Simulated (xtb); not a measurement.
Intended: C5H9NO, charge +1, doublet, at a GFN2-xTB geometry (a state made from the parent by changing its charge; the spin is typed, not shown lowest), atoms displaced at random by about 0.06 Å a coordinate, xtb with GFN2-xTB.

xtb was given this input:
```
$ xtb mol.xyz --gfn 2 --chrg 1 --uhf 1 --opt --cycles 2 --json

# file mol.xyz
16

C      2.15114165    -0.14572103     0.00650791
N      0.63621728     0.15362627     0.05243547
C      0.27513460     1.20286994    -0.82668126
C     -1.40591352     0.97593999    -0.78114674
C     -1.55815633    -0.11585535     0.15425981
C     -0.23282057    -0.73479073     0.48746571
O      0.10086533    -1.62542488     1.16149667
H      2.67218942     0.73653243    -0.07959889
H      2.31367947    -0.79029862    -0.70887817
H      2.30822184    -0.66473998     0.91272752
H      0.53841082     1.24048168    -1.91006920
H      0.38761310     2.23883127    -0.27585902
H     -1.79141516     1.81151990    -0.61218062
H     -1.69148447     0.66383990    -1.91205471
H     -1.97325336     0.20122076     1.12144842
H     -2.22438976    -0.79658888    -0.20350552
```

The log (banner, timings and long lists left out):

```
     1   6 C    3.937 --     2 N    1.068     8 H    0.949    10 H    0.937
                             9 H    0.884
     2   7 N    3.600 --     6 C    1.093     3 C    1.077     1 C    1.068
                             7 O    0.155
     3   6 C    3.958 --     2 N    1.077     4 C    1.011    11 H    0.903
                            12 H    0.866
     4   6 C    3.985 --     5 C    1.024     3 C    1.011    14 H    0.929
                            13 H    0.929
     5   6 C    3.983 --     4 C    1.024     6 C    0.969    16 H    0.935
                            15 H    0.892
     6   6 C    3.938 --     7 O    1.789     2 N    1.093     5 C    0.969
     7   8 O    2.204 --     6 C    1.789     2 N    0.155
     8   1 H    0.984 --     1 C    0.949
     9   1 H    0.973 --     1 C    0.884
    10   1 H    0.979 --     1 C    0.937
    11   1 H    0.978 --     3 C    0.903
    12   1 H    0.969 --     3 C    0.866
    13   1 H    0.984 --     4 C    0.929
    14   1 H    0.985 --     4 C    0.929
    15   1 H    0.979 --     5 C    0.892
    16   1 H    0.982 --     5 C    0.935
 ---------------------------------------------------------------------------

Topologies differ in total number of bonds
Writing topology from bond orders to xtbtopo.mol

molecular dipole:
                 x           y           z       tot (Debye)
 q only:        0.331       1.502      -1.053
   full:        0.364       1.636      -1.170       5.195
molecular quadrupole (traceless):
                xx          xy          yy          xz          yz          zz
 q only:       10.132      -1.035      -4.763      -0.174      -0.888      -5.369
  q+dip:        9.007      -0.310      -4.839      -0.818       1.209      -4.169
   full:        9.290      -0.477      -5.055      -0.853       1.307      -4.235

optimized geometry written to: xtbopt.xyz

           -------------------------------------------------
          | TOTAL ENERGY              -21.817386797985 Eh   |
          | GRADIENT NORM               0.028733871013 Eh/α |
          | HOMO-LUMO GAP               4.880536797552 eV   |
           -------------------------------------------------

normal termination of xtb
```

Question: Find the mistake and give the fix.

Answer: --cycles 2 stops the optimiser early. The run doesn't converge: `*** FAILED TO CONVERGE GEOMETRY OPTIMIZATION IN 2 ITERATIONS ***`. Mend: leave the default.
```diff
-$ xtb mol.xyz --gfn 2 --chrg 1 --uhf 1 --opt --cycles 2 --json
+$ xtb mol.xyz --gfn 2 --chrg 1 --uhf 1 --opt --json
```
The mended run converges to -21.81898 Eh.
